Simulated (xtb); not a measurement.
xtb input:

```bash
xtb mol.xyz --gfn 2 --sp --chrg -1 --uhf 1
```
mol.xyz:
```
5

Sn    -0.04620228    -0.01620624     0.40051657
O      0.68891917    -1.35608434    -1.04901121
H      1.40913635    -0.90247062    -1.49994953
O     -0.48307532     1.45073937    -1.03879882
H     -0.74577316     0.95554253    -1.82339883
```

Question: Predict the final energy.

Answer: -11.44537 Eh (GFN2-xTB).
